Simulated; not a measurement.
Ideal-gas functions of `OB(Cl)O[SiH3]` at 400 K and 1 bar, from a frequency run at PBE0-D4/def2-TZVP.

Molar mass 110.38 g/mol, point group Cs (symmetry number 1), electronic degeneracy 1, moments of inertia 66.115, 330.895, 391.055 u Å². Harmonic wavenumbers (cm⁻¹, unscaled): 66, 88, 102, 284, 404, 545, 598, 632, 725, 747, 838, 951, 955, 969, 1037, 1257, 1475, 2242, 2247, 2261, 3901.

Use S(trans) = R[1.5 ln M + 2.5 ln T − 1.1517]; rotational temperatures θ = 24.2544 K / I; S(rot) = R[ln(√π/σ · √(T³/θAθBθC)) + 1.5]; for each mode x = 1.438777 ν̃/T, S = R[x/(eˣ − 1) − ln(1 − e⁻ˣ)] and H = RT x/(eˣ − 1); 1 cm⁻¹ = 0.0119627 kJ/mol; R = 8.31446 J/(mol·K).

Question: By hand: the entropy, in J/(mol·K).

Answer: Translation 173.6. Rotation: θ = 0.3669, 0.0733, 0.062 K, giving 118.5. Vibration, mode by mode: 20.29, 17.91, 16.70, 8.49, 5.90, 3.93, 3.38, 3.07, 2.36, 2.22, 1.71, 1.24, 1.22, 1.17, 0.96, 0.50, 0.26, 0.02, 0.02, 0.02, 0.00, in all 91.4. Electronic 0.0. Sum 383.5 J/(mol·K).

Question: By hand: H − E and G − E in kJ/mol, counted from the electronic energy.

Answer: Zero-point energy ½ × 22324 × 0.0119627 = 133.5; thermal vibration 18.4; translation, rotation and pV give 4 RT = 13.3. H − E = 165.2 kJ/mol, and G − E = 165.2 − 400 × 383.5/1000 = 11.8 kJ/mol.

Vibration gives 24 % of the entropy, 54.9 J/(mol·K) of it from the modes under 150 cm⁻¹: soft modes count most, and the harmonic formula is weakest for them. The sum counts one conformer and one mirror image; others add a mixing term.

Wall-clock times of runs on this molecule (9 atoms): PBE0-D4/def2-TZVP relaxation, 22 s; PBE0-D4/def2-TZVP vibrational analysis, 87 s. They ran on 4 threads of Intel Xeon Platinum 8375C. The hosts were shared with other jobs. The program was a development build.
